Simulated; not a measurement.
Values are calculated unless marked as measured or tabulated.
Species: Pa+. Configuration: [Rn] 5f2 7s2.

Code: a radial shooting solver on a logarithmic mesh with Libxc functionals. Model: Dirac Kohn-Sham, PBE, spin-unpolarised, spherical densities, point nucleus; open shells fill j = l - 1/2 first.

Energy parts (eV):
total: -742920.88
kinetic: 906410.93
electron-nucleus: -1913621.83
Hartree: 277050.18
exchange-correlation: -12760.16

Orbitals (lengths in bohr, moments of r in powers of bohr; <r^-3> diverges for s and p1/2; r(max) is where P^2 peaks):
orbital	occ.	eigenvalue (eV)	<r^-3>	r(max)	<1/r>	small-component weight
1s1/2	2	-112800.8	-	0.008271	120.7	1.24e-01
2s1/2	2	-20983.41	-	0.04933	30.41	2.93e-02
2p1/2	2	-20221.16	-	0.03532	30.30	2.94e-02
2p3/2	4	-16593.56	33950	0.04413	22.50	2.49e-02
3s1/2	2	-5280.956	-	0.1392	11.07	1.00e-02
3p1/2	2	-4935.846	-	0.1290	10.96	9.97e-03
3p3/2	4	-4102.424	8381	0.1465	8.902	8.66e-03
3d3/2	4	-3556.039	1489	0.1128	8.805	8.56e-03
3d5/2	6	-3386.078	1153	0.1174	8.386	8.23e-03
4s1/2	2	-1340.363	-	0.3101	4.739	3.62e-03
4p1/2	2	-1185.633	-	0.3062	4.624	3.51e-03
4p3/2	4	-969.6079	2195	0.3404	3.916	3.01e-03
4d3/2	4	-723.1933	364.8	0.3284	3.735	2.80e-03
4d5/2	6	-683.3708	275.1	0.3383	3.588	2.68e-03
4f5/2	6	-359.8750	67.23	0.2888	3.315	2.34e-03
4f7/2	8	-349.6107	63.01	0.2931	3.260	2.29e-03
5s1/2	2	-300.2223	-	0.6473	2.090	1.14e-03
5p1/2	2	-240.8597	-	0.6672	1.976	1.05e-03
5p3/2	4	-190.6404	508.2	0.7391	1.716	8.80e-04
5d3/2	4	-104.0649	68.97	0.8028	1.490	6.91e-04
5d5/2	6	-96.6695	51.29	0.8266	1.436	6.54e-04
5f5/2	2	-9.6573	4.996	1.104	0.8756	2.65e-04
5f7/2	0	-8.9421	4.530	1.127	0.8510	2.52e-04
6s1/2	2	-52.5861	-	1.386	0.8798	2.76e-04
6p1/2	2	-35.6120	-	1.517	0.7775	2.20e-04
6p3/2	4	-27.3717	80.42	1.708	0.6712	1.71e-04
7s1/2	2	-9.7184	-	3.378	0.3342	4.51e-05

The highest occupied level is 5f5/2 at -9.657 eV. The density falls to 0.001 e/bohr^3 at r = 5.03 bohr. For comparison, the ionisation energy in NIST's Atomic Spectra Database is 11.9 eV (semi-empirical). In exact Kohn-Sham theory the highest level is minus the ionisation energy, but local and semilocal functionals leave it too shallow, through self-interaction and a potential that decays too fast; potentials with the right tail come closer. Summed over all electrons, <r^2> = 85.32 bohr^2, which gives a Langevin (diamagnetic) susceptibility term of -67.6 x 10^-6 cm^3/mol.

Beside tabulated values, note that spin-unpolarised runs miss the spin-polarisation part of the exchange energy of open shells.

The calculation behind this took 0.3 s (wall time) on one thread (processor not recorded).
